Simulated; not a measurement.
A set of 12 reactions (ligand exchange), with CCSD(T)/CBS values in kJ/mol:

| reaction | ΔE |
| --- | --- |
| `N[SiH2]C(O)(F)F` + `N[Si](O)(O)O` → `N[SiH2]O[Si](N)(O)O` + `OC(F)F` | -151.3 |
| `[SiH3]C#C[O][GeH3]` + `NC=O` → `O=C[NH][GeH3]` + `OC#C[SiH3]` | 24.6 |
| `[SiH3]B[SiH2][SiH3]` + `OB(O)O[SiH3]` → `OB(O[SiH3])O[SiH3]` + `B[SiH2][SiH3]` | -82.9 |
| `CB(F)F` + `BNC` → `BN(C)B(C)F` + H–F | 65.3 |
| `BOC(C)[SiH3]` + `[OH][Sc]([OH])[OH]` → `[OH][Sc]([OH])[O][SiH3]` + `BOCC` | -137.7 |
| `F[SiH2][SiH]1C[SiH2]1` + `C=C[SiH2]O` → `C=C[SiH2]O[SiH2]F` + `C1[SiH2][SiH2]1` | -125.7 |
| `C[SiH](S)O[SiH3]` + CH₃OH → `CO[SiH](C)S` + `O[SiH3]` | 17.7 |
| `BC[SiH](N)Cl` + `O[SiH2]F` → `BO[SiH2]F` + `C[SiH](N)Cl` | -116.1 |
| `[CH3][Al]([F])[F]` + `O[SiH3]` → `[F][Al]([F])[O][SiH3]` + CH₄ | -150.9 |
| `CB(F)F` + `N=C=O` → `O=C=NB(F)F` + CH₄ | -85.1 |
| `[SiH3]C1(Cl)C=C1` + `[OH][Ga]([OH])[F]` → `[OH][Ga]([F])[O][SiH3]` + `ClC1C=C1` | -100.8 |
| `BN([SiH3])CC` + `[NH2][AlH2]` → `B[NH][AlH2]` + `CCN[SiH3]` | 20.3 |

Isolated molecules relaxed with PBE0-D4/def2-TZVP; ΔE leaves out vibrations. CBS: MP2 limit from def2 TZ/QZ plus the TZ coupled-cluster correction, frozen cores. This one scheme is used for every species. DFT in def2-TZVPP. B3LYP here is the variant with VWN-RPA as its local correlation; programs differ in this. For Ga, Ge, Sc outer-core shells are correlated without core-valence functions, which leaves a few kJ/mol of doubt a bond. Scalar relativity is left out up to krypton. Each species was taken in one conformer, which may not be the lowest.

Task: Give the mean, mean absolute and largest difference (level minus CCSD(T)/CBS, kJ/mol) for: r2SCAN-D4, PBE0-D4, B3LYP-D4, ωB97X-V, PBE, PBE0, B3LYP, MP2/def2-TZVPP, CCSD/def2-TZVPP, CCSD(T)/def2-TZVPP, MP2/def2-QZVPP, HF/CBS(def2), MP2/CBS(def2), CCSD/CBS(def2). (Best estimate.)

Result: The calculation gave: 
```
             level   mean  mean absolute  largest
         r2SCAN-D4    2.9            4.3     13.0
           PBE0-D4    6.1            6.9     17.6
          B3LYP-D4    0.5            3.5     10.9
           ωB97X-V    1.5            2.9      9.7
               PBE   11.1           12.7     27.8
              PBE0    6.0            7.7     17.2
             B3LYP    0.4            6.4     22.7
    MP2/def2-TZVPP   -2.2            3.0     -7.7
   CCSD/def2-TZVPP   -2.5            3.9     -7.8
CCSD(T)/def2-TZVPP   -0.6            1.7     -4.4
    MP2/def2-QZVPP   -2.2            3.0     -6.9
      HF/CBS(def2)  -14.2           21.3    -33.4
     MP2/CBS(def2)   -1.5            2.7     -6.7
    CCSD/CBS(def2)   -1.9            2.6     -5.4
```

The largest T1 diagnostic in the set is 0.018, for `N=C=O` (customary mark 0.02).

CCSD(T)/CBS is a level of theory with its own doubt, and the functionals carry their triple-zeta basis error, so these figures describe this set and don't rank the functionals.

Wall-clock times of runs on species here (2 to 15 atoms): PBE0-D4/def2-TZVPP single point (45 runs), 0.15 to 10 s each on 2 to 4 threads, plus one NVIDIA H100 GPU for 4 of the runs; wB97X-V/def2-TZVPP single point (45 runs), 0.4 to 18 s each on 2 to 4 threads, plus one NVIDIA H100 GPU for 4 of the runs; PBE0-D4/def2-TZVP relaxation (45 runs), 0.76 s to 6.5 min each on 2 to 4 threads, plus one NVIDIA H100 GPU for 5 of the runs; PBE0-D4/def2-TZVP vibrational analysis (34 runs), 1.2 s to 7.2 min each on 2 to 4 threads, plus one NVIDIA H100 GPU for 2 of the runs. They ran on various AMD EPYC, Arm Neoverse and Intel Xeon processors (where recorded). Some hosts and some GPUs were shared, so the times are rough. The program was a development build.
